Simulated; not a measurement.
## Molecular dynamics of CH$_{5}$AlCl$_{2}$Si

Input:

```yaml
crystal:
  periodic: [false, false, false]
  atoms:
    - { symbol: C, position_ang: [-0.763497, 0.218445, 1.386558] }
    - { symbol: Si, position_ang: [0.278202, 0.78261, -0.075588] }
    - { symbol: Al, position_ang: [0.661892, -0.934435, -1.548646] }
    - { symbol: Cl, position_ang: [-0.052793, -2.864502, -1.214625] }
    - { symbol: Cl, position_ang: [1.771442, -0.727279, -3.301188] }
    - { symbol: H, position_ang: [-0.272831, -0.589979, 1.943668] }
    - { symbol: H, position_ang: [-0.938969, 1.04608, 2.085995] }
    - { symbol: H, position_ang: [-1.74334, -0.153389, 1.060067] }
    - { symbol: H, position_ang: [-0.397663, 1.873445, -0.745078] }
    - { symbol: H, position_ang: [1.540558, 1.297704, 0.411836] }
basis:
  gaussian: { orbitals: STO-3G }
hamiltonian:
  xc: b3lyp
  dispersion: d4
md:
  timestep: 0.5
  n_steps: 263
  ensemble: nve
  temperature: 500.0
  initial_velocities: maxwell_boltzmann
  seed: 685705
  masses: [{ species: H, mass: 2.014 }]
scf:
  lower_state_search: "off"
```

Launched with:

```bash
$ dft run input.yaml --threads 1 --pin off --max-ram 2048MiB --backend cpu --events-out ev --progress --plain --runs-dir out
```

It starts from a relaxed structure.

Output, in part (one step line in 5, the closing report, with atoms numbered from 0):

```
md step     0: t =     0.00 fs  T =   500.0 K  F+E_penalty+E_count = -40187.99892443 eV  E_kin = 0.517040 eV  conserved = -40187.48188444 eV  (12 SCF iters)
md step     5: t =     2.50 fs  T =   379.0 K  F+E_penalty+E_count = -40187.87258576 eV  E_kin = 0.391920 eV  conserved = -40187.48066617 eV  (11 SCF iters)
md step    10: t =     5.00 fs  T =   322.1 K  F+E_penalty+E_count = -40187.81391757 eV  E_kin = 0.333104 eV  conserved = -40187.48081395 eV  (11 SCF iters)
md step    15: t =     7.50 fs  T =   312.2 K  F+E_penalty+E_count = -40187.80426787 eV  E_kin = 0.322819 eV  conserved = -40187.48144932 eV  (11 SCF iters)
md step    20: t =    10.00 fs  T =   207.2 K  F+E_penalty+E_count = -40187.69468253 eV  E_kin = 0.214260 eV  conserved = -40187.48042207 eV  (11 SCF iters)
md step    25: t =    12.50 fs  T =   232.1 K  F+E_penalty+E_count = -40187.72127737 eV  E_kin = 0.240041 eV  conserved = -40187.48123660 eV  (11 SCF iters)
md step    30: t =    15.00 fs  T =   227.4 K  F+E_penalty+E_count = -40187.71583714 eV  E_kin = 0.235142 eV  conserved = -40187.48069538 eV  (11 SCF iters)
md step    35: t =    17.50 fs  T =   285.0 K  F+E_penalty+E_count = -40187.77579537 eV  E_kin = 0.294683 eV  conserved = -40187.48111200 eV  (11 SCF iters)
md step    40: t =    20.00 fs  T =   296.6 K  F+E_penalty+E_count = -40187.78806778 eV  E_kin = 0.306727 eV  conserved = -40187.48134050 eV  (11 SCF iters)
md step    45: t =    22.50 fs  T =   231.8 K  F+E_penalty+E_count = -40187.72002915 eV  E_kin = 0.239658 eV  conserved = -40187.48037140 eV  (11 SCF iters)
md step    50: t =    25.00 fs  T =   306.7 K  F+E_penalty+E_count = -40187.79870940 eV  E_kin = 0.317108 eV  conserved = -40187.48160143 eV  (11 SCF iters)
md step    55: t =    27.50 fs  T =   228.2 K  F+E_penalty+E_count = -40187.71696415 eV  E_kin = 0.236007 eV  conserved = -40187.48095692 eV  (11 SCF iters)
md step    60: t =    30.00 fs  T =   144.6 K  F+E_penalty+E_count = -40187.62995198 eV  E_kin = 0.149547 eV  conserved = -40187.48040466 eV  (11 SCF iters)
md step    65: t =    32.50 fs  T =   213.4 K  F+E_penalty+E_count = -40187.70198760 eV  E_kin = 0.220682 eV  conserved = -40187.48130526 eV  (11 SCF iters)
md step    70: t =    35.00 fs  T =   220.3 K  F+E_penalty+E_count = -40187.70844653 eV  E_kin = 0.227762 eV  conserved = -40187.48068441 eV  (11 SCF iters)
md step    75: t =    37.50 fs  T =   291.1 K  F+E_penalty+E_count = -40187.78211323 eV  E_kin = 0.301020 eV  conserved = -40187.48109339 eV  (12 SCF iters)
md step    80: t =    40.00 fs  T =   344.1 K  F+E_penalty+E_count = -40187.83698907 eV  E_kin = 0.355868 eV  conserved = -40187.48112073 eV  (16 SCF iters)
md step    85: t =    42.50 fs  T =   346.2 K  F+E_penalty+E_count = -40187.83891369 eV  E_kin = 0.357998 eV  conserved = -40187.48091580 eV  (11 SCF iters)
md step    90: t =    45.00 fs  T =   334.4 K  F+E_penalty+E_count = -40187.82716805 eV  E_kin = 0.345760 eV  conserved = -40187.48140792 eV  (11 SCF iters)
md step    95: t =    47.50 fs  T =   212.7 K  F+E_penalty+E_count = -40187.70044493 eV  E_kin = 0.219955 eV  conserved = -40187.48048985 eV  (11 SCF iters)
md step   100: t =    50.00 fs  T =   226.2 K  F+E_penalty+E_count = -40187.71485542 eV  E_kin = 0.233931 eV  conserved = -40187.48092402 eV  (11 SCF iters)
md step   105: t =    52.50 fs  T =   259.4 K  F+E_penalty+E_count = -40187.74980627 eV  E_kin = 0.268284 eV  conserved = -40187.48152219 eV  (11 SCF iters)
md step   110: t =    55.00 fs  T =   155.6 K  F+E_penalty+E_count = -40187.64125646 eV  E_kin = 0.160879 eV  conserved = -40187.48037764 eV  (11 SCF iters)
md step   115: t =    57.50 fs  T =   209.3 K  F+E_penalty+E_count = -40187.69754606 eV  E_kin = 0.216435 eV  conserved = -40187.48111111 eV  (11 SCF iters)
md step   120: t =    60.00 fs  T =   248.0 K  F+E_penalty+E_count = -40187.73758398 eV  E_kin = 0.256406 eV  conserved = -40187.48117842 eV  (11 SCF iters)
md step   125: t =    62.50 fs  T =   237.8 K  F+E_penalty+E_count = -40187.72675417 eV  E_kin = 0.245922 eV  conserved = -40187.48083255 eV  (11 SCF iters)
md step   130: t =    65.00 fs  T =   250.6 K  F+E_penalty+E_count = -40187.74040869 eV  E_kin = 0.259135 eV  conserved = -40187.48127355 eV  (11 SCF iters)
md step   135: t =    67.50 fs  T =   197.0 K  F+E_penalty+E_count = -40187.68425564 eV  E_kin = 0.203669 eV  conserved = -40187.48058706 eV  (11 SCF iters)
md step   140: t =    70.00 fs  T =   224.3 K  F+E_penalty+E_count = -40187.71329077 eV  E_kin = 0.231924 eV  conserved = -40187.48136672 eV  (11 SCF iters)
md step   145: t =    72.50 fs  T =   147.2 K  F+E_penalty+E_count = -40187.63317609 eV  E_kin = 0.152224 eV  conserved = -40187.48095252 eV  (11 SCF iters)
md step   150: t =    75.00 fs  T =   104.5 K  F+E_penalty+E_count = -40187.58835260 eV  E_kin = 0.108062 eV  conserved = -40187.48029079 eV  (11 SCF iters)
md step   155: t =    77.50 fs  T =   244.6 K  F+E_penalty+E_count = -40187.73452192 eV  E_kin = 0.252920 eV  conserved = -40187.48160206 eV  (11 SCF iters)
md step   160: t =    80.00 fs  T =   237.4 K  F+E_penalty+E_count = -40187.72619714 eV  E_kin = 0.245453 eV  conserved = -40187.48074373 eV  (11 SCF iters)
md step   165: t =    82.50 fs  T =   268.8 K  F+E_penalty+E_count = -40187.75878192 eV  E_kin = 0.277961 eV  conserved = -40187.48082070 eV  (11 SCF iters)
md step   170: t =    85.00 fs  T =   334.0 K  F+E_penalty+E_count = -40187.82676926 eV  E_kin = 0.345417 eV  conserved = -40187.48135260 eV  (12 SCF iters)
md step   175: t =    87.50 fs  T =   308.9 K  F+E_penalty+E_count = -40187.80017170 eV  E_kin = 0.319436 eV  conserved = -40187.48073557 eV  (12 SCF iters)
md step   180: t =    90.00 fs  T =   321.7 K  F+E_penalty+E_count = -40187.81397196 eV  E_kin = 0.332653 eV  conserved = -40187.48131904 eV  (12 SCF iters)
md step   185: t =    92.50 fs  T =   272.0 K  F+E_penalty+E_count = -40187.76195005 eV  E_kin = 0.281258 eV  conserved = -40187.48069244 eV  (11 SCF iters)
md step   190: t =    95.00 fs  T =   290.9 K  F+E_penalty+E_count = -40187.78185993 eV  E_kin = 0.300775 eV  conserved = -40187.48108498 eV  (11 SCF iters)
md step   195: t =    97.50 fs  T =   271.4 K  F+E_penalty+E_count = -40187.76204215 eV  E_kin = 0.280657 eV  conserved = -40187.48138475 eV  (11 SCF iters)
md step   200: t =   100.00 fs  T =   162.5 K  F+E_penalty+E_count = -40187.64824133 eV  E_kin = 0.167990 eV  conserved = -40187.48025154 eV  (11 SCF iters)
md step   205: t =   102.50 fs  T =   244.4 K  F+E_penalty+E_count = -40187.73396770 eV  E_kin = 0.252725 eV  conserved = -40187.48124280 eV  (11 SCF iters)
md step   210: t =   105.00 fs  T =   278.3 K  F+E_penalty+E_count = -40187.76900216 eV  E_kin = 0.287781 eV  conserved = -40187.48122069 eV  (11 SCF iters)
md step   215: t =   107.50 fs  T =   237.3 K  F+E_penalty+E_count = -40187.72608396 eV  E_kin = 0.245404 eV  conserved = -40187.48067983 eV  (11 SCF iters)
md step   220: t =   110.00 fs  T =   258.8 K  F+E_penalty+E_count = -40187.74901477 eV  E_kin = 0.267660 eV  conserved = -40187.48135498 eV  (12 SCF iters)
md step   225: t =   112.50 fs  T =   196.1 K  F+E_penalty+E_count = -40187.68353909 eV  E_kin = 0.202791 eV  conserved = -40187.48074841 eV  (11 SCF iters)
md step   230: t =   115.00 fs  T =   182.3 K  F+E_penalty+E_count = -40187.66962240 eV  E_kin = 0.188560 eV  conserved = -40187.48106260 eV  (11 SCF iters)
md step   235: t =   117.50 fs  T =   162.4 K  F+E_penalty+E_count = -40187.64887652 eV  E_kin = 0.167946 eV  conserved = -40187.48093091 eV  (11 SCF iters)
md step   240: t =   120.00 fs  T =   170.7 K  F+E_penalty+E_count = -40187.65700940 eV  E_kin = 0.176470 eV  conserved = -40187.48053936 eV  (11 SCF iters)
md step   245: t =   122.50 fs  T =   279.5 K  F+E_penalty+E_count = -40187.77059718 eV  E_kin = 0.288988 eV  conserved = -40187.48160881 eV  (11 SCF iters)
md step   250: t =   125.00 fs  T =   228.0 K  F+E_penalty+E_count = -40187.71643581 eV  E_kin = 0.235742 eV  conserved = -40187.48069408 eV  (11 SCF iters)
md step   255: t =   127.50 fs  T =   245.6 K  F+E_penalty+E_count = -40187.73476648 eV  E_kin = 0.253947 eV  conserved = -40187.48081951 eV  (11 SCF iters)
md step   260: t =   130.00 fs  T =   307.6 K  F+E_penalty+E_count = -40187.79957009 eV  E_kin = 0.318053 eV  conserved = -40187.48151684 eV  (11 SCF iters)
md step   263: t =   131.50 fs  T =   261.8 K  F+E_penalty+E_count = -40187.75156984 eV  E_kin = 0.270712 eV  conserved = -40187.48085761 eV  (11 SCF iters)
Total energy: -40187.75179279 eV, -1476.8726381483 hartree
Atom 0 at    -0.624134     0.445046     1.524494 Å, force     2.284217    -1.421320     0.443362 eV/Å
Atom 1 at     0.197477     0.787488    -0.154501 Å, force     0.412544    -1.155761     0.223828 eV/Å
Atom 2 at     0.684034    -1.053546    -1.470477 Å, force    -0.138686     0.385454    -0.094684 eV/Å
Atom 3 at    -0.100309    -2.985860    -1.365698 Å, force     0.102571     0.079228     0.055808 eV/Å
Atom 4 at     1.809308    -0.636991    -3.191487 Å, force    -0.030128    -0.207528     0.133431 eV/Å
Atom 5 at    -0.180298    -0.426370     2.109049 Å, force    -0.581877     0.956042    -1.037156 eV/Å
Atom 6 at    -0.407838     1.307179     2.136381 Å, force    -0.390693     0.740685     0.597383 eV/Å
Atom 7 at    -1.685784     0.282446     1.435306 Å, force    -0.749618     0.039670    -0.066280 eV/Å
Atom 8 at    -0.816732     1.469363    -0.882373 Å, force    -0.193786     0.670857    -0.462776 eV/Å
Atom 9 at     1.446202     1.564424    -0.083066 Å, force    -0.714544    -0.087326     0.207085 eV/Å
Dipole moment:    -0.076983     0.426465     0.584718 e Å
```

All steps were run. The conserved energy stayed within 0.17 meV per atom of its start (net change 0.1 meV per atom), so the integration is sound. The temperature averaged 0.48 of the 500 K drawn at the start: a run that starts near a minimum puts about half its kinetic energy into the potential. A run of 0.13 ps of so small a system gives no equilibrium averages. Limits of this set-up: minimal basis.

The same pairs are bonded in the first frame and the last. Pairs count as bonded within 1.25 times the sum of covalent radii (0.12 Å more for H–H).

Last frame:

```xyz
10
Properties=species:S:1:pos:R:3
C -0.624 0.445 1.524
Si 0.198 0.787 -0.154
Al 0.684 -1.054 -1.470
Cl -0.100 -2.986 -1.366
Cl 1.809 -0.637 -3.192
H -0.180 -0.426 2.109
H -0.408 1.307 2.136
H -1.686 0.282 1.435
H -0.817 1.469 -0.882
H 1.446 1.564 -0.083
```

The run took 7.9 min on 1 thread of Arm Neoverse V1 (shared host), peak memory 0.1 GiB.
